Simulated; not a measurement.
Reaction (isomerisation): `[F][Zn][CH2]BCl` → `F[B]([ZnH])CCl`

Calculated with an electronic-structure code (gas phase, PBE0-D4/def2-TZVP geometries, no zero-point term in ΔE). CCSD(T)/CBS adds triple-zeta CCSD(T) − MP2 to the extrapolated MP2 energy (def2 sets, frozen cores). Functionals use def2-TZVPP. Scalar relativity is left out up to krypton. One conformer a species, not always the lowest.

```
    level  ΔE (kJ/mol)
r2SCAN-D4        156.9
  ωB97M-V        147.7
```

(1) What does CCSD(T)/CBS give? (An estimate is asked.)

Largest T1 diagnostic among the species: 0.015.

Results:

(1) The calculation gave: +164.3 kJ/mol. The listed levels differ from it by -7.4, -16.6 kJ/mol.

From PBE to PBE0 (25 % exact exchange), in def2-TZVPP and without D4, ΔE moves by +4.4 kJ/mol.

Wall-clock times of runs on species here: PBE0-D4/def2-TZVP relaxation (2 runs), 32 to 38 s each. They ran on 4 threads of Arm Neoverse V1. Shared hosts; development build.
